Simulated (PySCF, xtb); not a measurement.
Ga2(mu-NMe2)2(H)4 (C4H16Ga2N2), SMILES C[N](C)[GaH2].C[N](C)[GaH2] (of the two monomers; the molecule is their bridged dimer), neutral, multiplicity 1.

GFN2-xTB run with xtb 6.7.1 at its own geometry gives an orbital gap of 6.46 eV and a dipole moment of 0.54 D.

Geometry: B3LYP-D3(BJ)/def2-SVP. The isomer is the one that the SMILES or the coordinates give; other isomers of the formula were not compared.

Q: What does PySCF with ωB97X/def2-SVP give? (An estimate is asked for; the answer gives what the named calculation found.)

A: gap 11.50 eV (levels -9.48 and 2.02 eV), dipole 0.46 D.
